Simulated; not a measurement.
Reaction (substitution at a C–Al bond): `CO[SiH2][AlH][CH3]` + `O=C1CCCN1` → N-methylpyrrolidone + `CO[SiH2][AlH2]`

Gas-phase electronic energies from the program, PBE0-D4/def2-TZVP geometries. CBS: MP2 limit from def2 TZ/QZ plus the TZ coupled-cluster correction, frozen cores. DFT in def2-TZVPP. Each species was taken in one conformer, which may not be the lowest.

```csv
level,ΔE (kJ/mol)
PBE0-D4,51.6
PBE0,52.8
```

Question: What does CCSD(T)/CBS give? (Best estimate.)

Answer: the program gave: +51.2 kJ/mol. The listed levels differ from it by 0.4, 1.6 kJ/mol.

Largest T1 diagnostic among the species: 0.013.

In def2-TZVPP, CCSD(T) changes the Hartree–Fock value by +5.2 kJ/mol (the triples alone add −0.0 kJ/mol) and MP2 changes it by +6.8 kJ/mol.

CCSD(T)/CBS has its own doubt, a few kJ/mol and more with outer-core shells, so smaller differences from it don't rank the levels.

Wall times of runs on species here: CCSD(T)/def2-TZVPP single point (4 runs), 26 s to 17 min each. They ran on 2 to 4 threads of AMD EPYC 7R13 or Arm Neoverse V1, plus one NVIDIA H100 GPU for one of the runs. Shared hosts and GPUs; development build.
